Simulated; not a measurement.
Results of a calculation; reference values are marked as such.
All-electron atom: Cf+ in [Rn] 5f10 7s1 (the NIST ground configuration).

Level of theory: scalar-relativistic Kohn-Sham, SCAN, spin-unpolarised, spherical densities, finite nucleus; meta-GGA in the generalised Kohn-Sham scheme; Fermi nuclear charge, rms radius 5.84 fm (estimated from 0.836 A^(1/3) + 0.57 fm) (a radial shooting solver on a logarithmic mesh with Libxc functionals).

Energy parts (hartree):
| part | energy |
|---|---|
| total | -32917.5776 |
| kinetic | 39793.8485 |
| electron-nucleus | -84300.7137 |
| Hartree | 12120.4724 |
| exchange-correlation | -531.1848 |

Orbitals (lengths in bohr, moments of r in powers of bohr; r(90%) holds 90 % of the orbital's charge):
orbital  occ.  eigenvalue (hartree)  r(90%)
1s          2             -4984.436  0.0231
2s          2             -956.9306  0.0815
2p          6             -776.1615  0.0809
3s          2             -247.2357   0.197
3p          6             -197.6203   0.210
3d         10             -158.5327   0.198
4s          2             -65.75310   0.412
4p          6             -49.54065   0.452
4d         10             -34.58540   0.479
4f         14             -19.31882   0.485
5s          2             -15.17110   0.830
5p          6             -10.02675   0.945
5d         10              -4.95579    1.12
5f         10              -0.39540    1.94
6s          2              -2.30564    1.87
6p          6              -1.14582    2.42
7s          1              -0.34312    5.20

The highest occupied level is 7s at -9.337 eV. For comparison, the ionisation energy in NIST's Atomic Spectra Database is 12.0 eV (semi-empirical). In exact Kohn-Sham theory the highest level is minus the ionisation energy, but local and semilocal functionals leave it too shallow, through self-interaction and a potential that decays too fast; potentials with the right tail come closer. Summed over all electrons, <r^2> = 69.34 bohr^2, which gives a Langevin (diamagnetic) susceptibility term of -54.9 x 10^-6 cm^3/mol.

Beside tabulated values, note that spin-unpolarised runs miss the spin-polarisation part of the exchange energy of open shells, and scalar-relativistic runs lack spin-orbit coupling.

The calculation behind this took 0.57 s of wall time on one thread (processor not recorded).
